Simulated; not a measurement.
## Four-centre ligand exchange

Start structure (Si₄H₁₂O₄, closed shell), relaxed at PBE0-D4/def2-TZVP:

```
20
angstrom
Si -0.6041 -1.5420 2.1577
H 0.3222 -0.6848 2.9367
H 2.6015 -0.4592 0.6955
O 1.7596 -0.5950 0.2590
Si 1.2432 0.5754 -0.7488
O 2.5405 1.1349 -1.5559
O 0.5524 1.8179 0.0313
Si -0.8416 2.3933 0.6717
O 0.1432 -0.0925 -1.7202
Si -0.7103 -1.4144 -2.1706
H -1.7481 -1.9261 3.0274
H -1.1416 -0.7834 0.9986
H 0.0850 -2.7672 1.6889
H 2.4884 2.0184 -1.9214
H -0.9016 2.0723 2.1198
H -0.8505 3.8668 0.4946
H -2.0172 1.8017 -0.0164
H -0.6001 -1.5650 -3.6429
H -2.1352 -1.2199 -1.8025
H -0.1857 -2.6312 -1.5023
```

The step: Si₃H₈O₄ ([OH][Si]([OH])([O][SiH3])[O][SiH3]) + SiH₄ → Si₄H₁₀O₄ ([OH][Si]([O][SiH3])([O][SiH3])[O][SiH3]) + H₂; bonds formed: Si1–O4, H2–H3; bonds broken: Si1–H2, H3–O4. Program: an electronic-structure code. Basis: def2-TZVPP and def2-QZVPP. Cores are frozen in the correlated methods. Extrapolation: Hartree–Fock as exp(−7.88 √X), correlation as X^−2.97. Energies below are by CCSD(T) at an estimated basis limit (MP2 extrapolated from triple and quadruple zeta, plus CCSD(T) − MP2 in triple zeta).

What are the electronic barrier and the energy of the step, from the start structure to the end structure? (Judge from chemistry; the value comes from the calculation.)

Computed: Barrier 1.763 eV; step energy -0.770 eV (downhill); reverse barrier, their difference, 2.533 eV. Barrier and step energy count from the start structure, the reverse barrier from the end structure.

The saddle point: One imaginary mode of 1200i cm⁻¹.
```tsv
pair	start (Å)	saddle (Å)	end (Å)
Si1–O4	3.18	1.85	1.64
H2–H3	3.20	1.19	0.75
Si1–H2	1.48	1.71	3.63
H3–O4	0.96	1.10	3.48
```

Zero-point energy (harmonic, PBE0-D4): ZPE is 3.338 eV at the start and 3.250 eV at the saddle, so the barrier goes from 1.763 to 1.675 eV.

The T1 diagnostic stays at or below 0.013.

Labels in which every atom is bracketed show which atoms are joined, not bond orders.

For scale, one of the runs: CCSD(T)/def2-TZVPP, 460 basis functions, launched by `dft run in.yaml --threads 4 --pin off --events-out ev --progress --plain --max-ram 46080MiB --backend cuda --devices 0, --max-vram 37GiB`. Hardware: 4 CPU threads of an AMD EPYC 7R13 and a share of one NVIDIA H100, shared host. Wall time 23 s; peak host memory 1.2 GiB.
